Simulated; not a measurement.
A nudged elastic band was laid between two geometries of CH$_{5}$SSbSi (9 atoms, charge 0, multiplicity 1).

Theory: RKS PBE0-D4/def2-SVP.

```yaml
movable_images: 5
climbing_image: yes
spring: 5.0 eV/Å²
optimiser: quadratic models (default)
start_path: through a guess of the saddle point
force_threshold: 0.03 eV/Å
iteration_limit: 60
end_points: relaxed
```

Image 0:

```xyz
9
Properties=species:S:1:pos:R:3
Si -0.877 1.053 0.354
C -0.046 -0.577 -0.052
S 0.942 -1.332 1.267
Sb 2.046 -0.457 -0.720
H 0.157 1.995 0.880
H -1.497 1.632 -0.878
H -1.942 0.871 1.388
H -0.620 -1.300 -0.649
H 1.925 -1.932 -1.606
```

Image 6:

```xyz
9
Properties=species:S:1:pos:R:3
Si -0.758 1.061 0.183
C 0.370 -0.380 -0.211
S 0.461 -1.703 0.896
Sb 1.425 -0.279 -1.935
H -0.349 1.690 1.478
H -0.685 2.067 -0.918
H -2.166 0.578 0.343
H -0.422 -1.284 1.837
H 2.212 -1.797 -1.690
```

**Question.** Which bonds break or form, and what moves?

**Answer.** Bonds broken: C2–H8, S3–Sb4. Bonds formed: S3–H8.

**Question.** Give the energies along the band, and the barrier.

**Answer.** The run converged. The highest image is number 3 of 0 to 6, 62.5 kcal/mol above the first end and 38.3 kcal/mol above the last; the last end lies 24.2 kcal/mol above the first. The profile has 2 maxima (images 3, 5) with wells between them (image 4): this band takes more than one step, which may be the mechanism or a detour left from its start path. Neighbouring images differ by up to 1.6 eV, so the band resolves the path poorly. A vibrational analysis at the climbing image gives one clearly imaginary mode, 745i cm⁻¹: a first-order saddle point. The orbitals stay closed-shell, which can raise the energy where a bond breaks towards radicals; this wasn't checked here.

```json
{"image": "0", "path coordinate (Å)": "0.00", "energy (kcal/mol)": "0.0", "C2–H8 (Å)": "1.10", "S3–Sb4 (Å)": "2.44", "S3–H8 (Å)": "2.47"}
{"image": "1", "path coordinate (Å)": "0.87", "energy (kcal/mol)": "1.3", "C2–H8 (Å)": "1.10", "S3–Sb4 (Å)": "2.44", "S3–H8 (Å)": "2.46"}
{"image": "2", "path coordinate (Å)": "1.74", "energy (kcal/mol)": "38.9", "C2–H8 (Å)": "1.08", "S3–Sb4 (Å)": "3.01", "S3–H8 (Å)": "2.20"}
{"image": "3", "path coordinate (Å)": "2.62", "energy (kcal/mol)": "62.5", "C2–H8 (Å)": "1.23", "S3–Sb4 (Å)": "3.50", "S3–H8 (Å)": "1.66"}
{"image": "4", "path coordinate (Å)": "4.89", "energy (kcal/mol)": "25.5", "C2–H8 (Å)": "2.36", "S3–Sb4 (Å)": "3.39", "S3–H8 (Å)": "1.36"}
{"image": "5", "path coordinate (Å)": "7.17", "energy (kcal/mol)": "26.3", "C2–H8 (Å)": "2.36", "S3–Sb4 (Å)": "3.33", "S3–H8 (Å)": "1.36"}
{"image": "6", "path coordinate (Å)": "9.45", "energy (kcal/mol)": "24.2", "C2–H8 (Å)": "2.37", "S3–Sb4 (Å)": "3.31", "S3–H8 (Å)": "1.36"}
```

**Question.** What is the geometry of the highest image?

**Answer.** 
```xyz
9
Properties=species:S:1:pos:R:3
Si -0.779 1.108 0.374
C 0.339 -0.375 0.020
S 0.492 -1.445 1.448
Sb 1.313 -0.450 -1.806
H -0.145 1.900 1.466
H -0.916 1.960 -0.851
H -2.127 0.633 0.801
H -0.227 -1.465 -0.046
H 2.138 -1.912 -1.422
```

Run time: 16 min on 2 threads of Intel(R) Xeon(R) Platinum 8259CL CPU @ 2.50GHz (Skylake/Cascade Lake), with other jobs on the host, peak memory 0.28 GiB.
